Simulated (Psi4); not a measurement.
The Psi4 input:
```
memory 2 GB

molecule {
1 2
Cl   -0.79809750    1.51930940   -0.07372434
C     0.00488595    0.00306855    0.36216780
Cl   -0.91853468   -1.45078845   -0.04693467
Cl    1.71373432   -0.07034090   -0.09414240
H     0.01994780    0.01252794    1.47861697
}

set {
  basis aug-cc-pvtz
  reference uks
}

energy('b3lyp')
print_variables()
```

Q: What does this run give for the nuclear repulsion energy, <S^2>, total energy, number of basis functions?

A: 
* **nuclear repulsion energy**: 260.3231 Eh
* **<S^2>**: 0.754
* **total energy**: -1419.001521 Ha
* **number of basis functions**: 219

These values belong to the state on which the SCF converged, which isn't shown to be the lowest.
